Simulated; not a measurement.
Geometry optimisation, RKS PBE-D4/cc-pVDZ.

The input (input.yaml):

```yaml
crystal:
  periodic: [false, false, false]
  atoms:
    - { symbol: B, position_ang: [-1.4251, 1.6183, 0.4112] }
    - { symbol: C, position_ang: [-0.405, 0.6774, -0.1684] }
    - { symbol: "N", position_ang: [-0.1048, -0.3609, 0.4915] }
    - { symbol: Si, position_ang: [1.2177, -1.5047, -0.0968] }
    - { symbol: H, position_ang: [-1.7759, 2.6159, -0.2357] }
    - { symbol: H, position_ang: [-1.9841, 1.4687, 1.443] }
    - { symbol: H, position_ang: [0.0803, 0.8981, -1.127] }
    - { symbol: H, position_ang: [-0.53549, -1.04469, 1.14612] }
    - { symbol: H, position_ang: [1.3149, -2.5842, 0.9262] }
    - { symbol: H, position_ang: [2.4291, -0.8208, -0.2569] }
basis:
  gaussian: { orbitals: cc-pVDZ }
hamiltonian:
  xc: pbe
  dispersion: d4
relax:
  f_tol: 0.02
  max_steps: 50
```

Launched with:

```bash
$ dft run input.yaml --threads 2 --pin off --max-ram 3072MiB --backend cpu --events-out ev --progress --plain --runs-dir out
```

Problem. Where does it end, and by what steps?

Solution. It converged. After 8 steps the energy has fallen by 1.377 eV; H10 moved furthest, 0.53 Å.

```
step  energy less start (eV)  largest force component (eV/Å)  accepted
   0                  0.0000                           6.682       yes
   1                 -0.9274                           2.497       yes
   2                 -1.2339                           1.149       yes
   3                 -1.3400                           0.530       yes
   4                 -1.3597                           0.425       yes
   5                 -1.3723                           0.147       yes
   6                 -1.3684                           0.286        no
   7                 -1.3768                           0.029       yes
   8                 -1.3769                           0.020       yes
```

```xyz
10
Properties=species:S:1:pos:R:3
B -1.497 1.577 0.379
C -0.313 0.772 -0.128
N -0.002 -0.427 0.407
Si 1.088 -1.765 -0.097
H -1.726 2.693 -0.035
H -2.200 1.074 1.242
H 0.383 1.100 -0.921
H -0.673 -0.690 1.149
H 1.485 -2.332 1.254
H 2.266 -1.037 -0.716
```

Whether the end is a true minimum wasn't checked by a vibrational analysis.

The run took 13 s on 2 threads of Intel(R) Xeon(R) Platinum 8488C (Sapphire Rapids) (shared host), peak memory 0.19 GiB.
